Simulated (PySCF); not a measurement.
Field gradients from PBE0/pcSseg-1 densities (PySCF, non-relativistic) at GFN2-xTB geometries, isolated species, one conformer each; χzz is the principal value of largest magnitude, with Q(14N) = 0.02044 b, Q(17O) = −0.0256 b, Q(33S) = −0.0678 b. GFN2-xTB bond lengths can be off by several hundredths of an ångström, more for odd bonds, and the gradients follow them. These gradients aren't converged with respect to the basis.

**Question.** These 14N couplings (χzz in MHz, η) are listed in rising order: (-5.443, 0.10); (-5.027, 0.71); (-4.742, 0.13); (-4.436, 0.13); (-3.750, 0.18); (-3.308, 0.28). Assign them to: N3 (silicon-bound nitrogen) in `[CH2:1]=[N:2][NH:3][Si@@H:4]([CH3:5])[O:6][CH2:7][CH3:8]`; the nitrogen bonded to 2 C and P of `[H]/P=P\N(C)CC`; the nitrile nitrogen of `N#Cc1csc(C(=O)F)c1`; the nitrogen bound to a thiocarbonyl carbon of `C=C[C@](C)(F)C(=S)NC`; N1 (primary amine nitrogen) in `[NH2:1][C@@H:2]1[CH2:3][CH2:4][N:5]([SiH2:6][OH:7])[CH2:8]1`; the C=N nitrogen of `CCCCC1=NC1`.

**Answer.** -5.443 MHz, η 0.10: N1 (primary amine nitrogen) in `[NH2:1][C@@H:2]1[CH2:3][CH2:4][N:5]([SiH2:6][OH:7])[CH2:8]1`; -5.027 MHz, η 0.71: N3 (silicon-bound nitrogen) in `[CH2:1]=[N:2][NH:3][Si@@H:4]([CH3:5])[O:6][CH2:7][CH3:8]`; -4.742 MHz, η 0.13: the nitrile nitrogen of `N#Cc1csc(C(=O)F)c1`; -4.436 MHz, η 0.13: the nitrogen bonded to 2 C and P of `[H]/P=P\N(C)CC`; -3.750 MHz, η 0.18: the nitrogen bound to a thiocarbonyl carbon of `C=C[C@](C)(F)C(=S)NC`; -3.308 MHz, η 0.28: the C=N nitrogen of `CCCCC1=NC1`.

**Question.** These 17O couplings (χzz in MHz, η) are listed in rising order: (-11.53, 0.75); (-10.12, 0.44); (8.915, 0.24). Assign them to: O7 (carbonyl oxygen) in `[CH3:1][c:2]1[cH:3][cH:4][c:5]([C:6](=[O:7])[Cl:8])[o:9]1`; the ether oxygen of `CO/C=C(/C)CCl`; the silyl ether oxygen of `C=NN[Si@@H](C)OCC`.

**Answer.** -11.53 MHz, η 0.75: the ether oxygen of `CO/C=C(/C)CCl`; -10.12 MHz, η 0.44: the silyl ether oxygen of `C=NN[Si@@H](C)OCC`; 8.915 MHz, η 0.24: O7 (carbonyl oxygen) in `[CH3:1][c:2]1[cH:3][cH:4][c:5]([C:6](=[O:7])[Cl:8])[o:9]1`.

**Question.** These 33S couplings (χzz in MHz, η) are listed in rising order: (-28.66, 0.46); (35.37, 0.73); (49.35, 0.38). Assign them to: the thiophene-type sulfur of `N#Cc1csc(C(=O)F)c1`; the thiocarbonyl sulfur of `N#CCCC#CCC=S`; the thiocarbonyl sulfur of `C=C[C@](C)(F)C(=S)NC`.

**Answer.** -28.66 MHz, η 0.46: the thiophene-type sulfur of `N#Cc1csc(C(=O)F)c1`; 35.37 MHz, η 0.73: the thiocarbonyl sulfur of `C=C[C@](C)(F)C(=S)NC`; 49.35 MHz, η 0.38: the thiocarbonyl sulfur of `N#CCCC#CCC=S`.

All sites together:

| nucleus | site | Vzz (au) | η | χzz (MHz) |
| --- | --- | --- | --- | --- |
| 14N | N3 (silicon-bound nitrogen) in [CH2:1]=[N:2][NH:3][Si@@H:4]([CH3:5])[O:6][CH2:7][CH3:8] | -1.047 | 0.71 | -5.027 |
| 14N | the nitrogen bonded to 2 C and P of [H]/P=P\N(C)CC | -0.924 | 0.13 | -4.436 |
| 14N | the nitrile nitrogen of N#Cc1csc(C(=O)F)c1 | -0.987 | 0.13 | -4.742 |
| 14N | the nitrogen bound to a thiocarbonyl carbon of C=C[C@](C)(F)C(=S)NC | -0.781 | 0.18 | -3.750 |
| 14N | N1 (primary amine nitrogen) in [NH2:1][C@@H:2]1[CH2:3][CH2:4][N:5]([SiH2:6][OH:7])[CH2:8]1 | -1.133 | 0.10 | -5.443 |
| 14N | the C=N nitrogen of CCCCC1=NC1 | -0.689 | 0.28 | -3.308 |
| 17O | O7 (carbonyl oxygen) in [CH3:1][c:2]1[cH:3][cH:4][c:5]([C:6](=[O:7])[Cl:8])[o:9]1 | -1.482 | 0.24 | 8.915 |
| 17O | the ether oxygen of CO/C=C(/C)CCl | 1.917 | 0.75 | -11.53 |
| 17O | the silyl ether oxygen of C=NN[Si@@H](C)OCC | 1.683 | 0.44 | -10.12 |
| 33S | the thiophene-type sulfur of N#Cc1csc(C(=O)F)c1 | 1.799 | 0.46 | -28.66 |
| 33S | the thiocarbonyl sulfur of N#CCCC#CCC=S | -3.098 | 0.38 | 49.35 |
| 33S | the thiocarbonyl sulfur of C=C[C@](C)(F)C(=S)NC | -2.220 | 0.73 | 35.37 |

Cost: 9 timed runs behind this (PBE0/pcSseg-1 NMR shielding; inputs of 12 to 20 atoms) needed 23 s to 1.8 min of wall time each (median 32 s), on one thread of various Arm Neoverse and Intel Xeon processors (where recorded). Some hosts were shared, so the times are rough.
